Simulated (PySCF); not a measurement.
# Relativistic effects on the NMR shieldings of SMILES [F][Ta+]1234([F])([F])([F])<-[cH]5[cH]->1[cH]->2[cH-]->3[cH]->45, C5H5F4Ta

Cartesian coordinates in Å; atom numbers follow the order of the lines, from 1:
```xyz
15

Ta   -0.007    0.002   -1.248
C    -0.776   -0.909    0.808
C    -1.101    0.464    0.822
C     0.103    1.196    0.824
C     1.172    0.278    0.813
C     0.630   -1.023    0.803
H    -1.481   -1.730    0.842
H    -2.099    0.880    0.863
H     0.192    2.274    0.865
H     2.225    0.528    0.845
H     1.192   -1.948    0.830
F     1.732   -0.007   -1.782
F    -0.013    1.744   -1.772
F    -1.756   -0.004   -1.750
F    -0.014   -1.743   -1.762
```

Level of theory for the GIAO shieldings: PBE/pcSseg-1 (x2c-TZVPall-2c with s functions decontracted on Ta), isolated molecule, finite nuclei, structure from GFN1-xTB (PySCF 2.14 with density-fitted X2C routines).

Equivalent atoms are averaged.

Isotropic shieldings, spin-free X2C:
```
           atoms  σ (ppm)
             Ta1     4144
 F12/F13/F14/F15     24.1
  C2/C3/C4/C5/C6     60.7
H7/H8/H9/H10/H11    24.80
```

Question: What does spin–orbit coupling add to each value?

Answer: 
| atoms | place against the nearest atom past Zn | spin change | σ, full (ppm) |
| --- | --- | --- | --- |
| Ta1 | itself | +3235 | 7379 |
| F12/F13/F14/F15 | bonded | +6.0 | 30.0 |
| C2/C3/C4/C5/C6 | bonded | -0.1 | 60.5 |
| H7/H8/H9/H10/H11 | 2 bonds away | -0.04 | 24.76 |

Spin change: spin–orbit X2C less spin-free X2C; at a heavy nucleus it also holds the spin-dependent field terms, which shield all compounds of the element alike (a few ppm at F already). Among H and C the largest spin change is at C2/C3/C4/C5/C6 (bonded): deshielded by 0.1 ppm, so its chemical shift rises against a spin-free estimate.

Question: How much does spin–orbit coupling lower the total energy, and what happens to the HOMO–LUMO gap?

Answer: With screened-nuclear spin–orbit coupling the energy falls by 294.5 eV, nearly all of it in the cores of the heavy atoms; the gap goes from 4.62 to 4.57 eV.

Time and hardware: of two timed runs behind this (inputs of 15 atoms), the shorter took 74 s of wall time and the longer 4.6 min, on one thread of Arm Neoverse V2. The hosts were shared with other jobs.
